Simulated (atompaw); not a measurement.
**Cutoff test, S, PAW (atompaw)**

S, PAW, made with atompaw 4.2.0.5 (PBE, scalar-relativistic). Core [Ne], reference 3s2 3p3.75 (charge +0.25). Waves: 3s (bound): rc 1.50 bohr; 3s channel at -0.15 Ry: rc 1.50 bohr; 3p (bound): rc 1.50 bohr; 3p channel at -0.25 Ry: rc 1.50 bohr; 3d channel at 0.15 Ry: rc 1.50 bohr; 3d channel at 2 Ry: rc 1.50 bohr. Local part: troulliermartins scheme with l = 3 at 0 Ry, radius 1.45 bohr. Core correction: smooth core density matched at 1.20 bohr. Augmentation charge: sinc compensation charge, radius 1.50 bohr; PAW radius 1.50 bohr; waves and projectors: custom rrkj gramschmidtortho.

The pseudo-atom Hamiltonian at the reference potential is diagonalised in spherical Bessel functions j_l(qr) that vanish at 20 bohr, with q² up to the cutoff. All-electron valence levels (Ry): 3s -1.4475, 3p -0.6837.

Question: How do the lowest levels (Ry) of each channel move with the cutoff, and are there ghosts?

Answer:

```
cutoff (Ry)     s #1     s #2     p #1    d #1    f #1    f #2  Σ f·Δε (mRy)
          8  -1.4391  -0.1037  -0.6495  0.0221  0.0790  0.2033         145.3
         10  -1.4416  -0.1039  -0.6680  0.0217  0.0790  0.2033          71.2
         12  -1.4444  -0.1043  -0.6767  0.0213  0.0790  0.2033          33.0
         15  -1.4462  -0.1045  -0.6815  0.0210  0.0790  0.2033          11.4
         18  -1.4472  -0.1047  -0.6825  0.0205  0.0790  0.2033           5.4
         21  -1.4473  -0.1047  -0.6830  0.0202  0.0790  0.2033           3.5
         25  -1.4473  -0.1047  -0.6834  0.0201  0.0790  0.2033           2.1
         30  -1.4474  -0.1047  -0.6836  0.0199  0.0790  0.2033           1.2
         35  -1.4475  -0.1047  -0.6837  0.0198  0.0790  0.2033           0.5
         40  -1.4475  -0.1047  -0.6837  0.0198  0.0790  0.2033           0.3
         45  -1.4475  -0.1048  -0.6837  0.0198  0.0790  0.2033           0.2
        400  -1.4476  -0.1048  -0.6838  0.0198  0.0790  0.2033           0.0
```

Result: no extra level below or beside the all-electron valence levels (s, p, d, f tested); 10 mRy is reached at 18 Ry and 1 mRy at 35 Ry.

The atompaw run behind this took 1.1 s on one thread (processor not recorded).
